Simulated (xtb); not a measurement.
Input for xtb:
```
$ xtb mol.xyz --gfn 2 --chrg 1 --opt vtight --json

# file mol.xyz
4

O     -0.64788682     0.01230007     0.22113383
B      0.45651091     0.01336112    -0.19317811
F      1.69474416     0.02601641    -0.66470836
H     -1.49466256    -0.02450091     0.68836610
```

### Question
What HOMO-LUMO gap does GFN2-xTB in xtb 6.7.1 give?

### Answer
9.26 eV

### Question
Estimate the total energy at the end of the optimisation that GFN2-xTB returns for this input.

### Answer
-10.1169 Eh
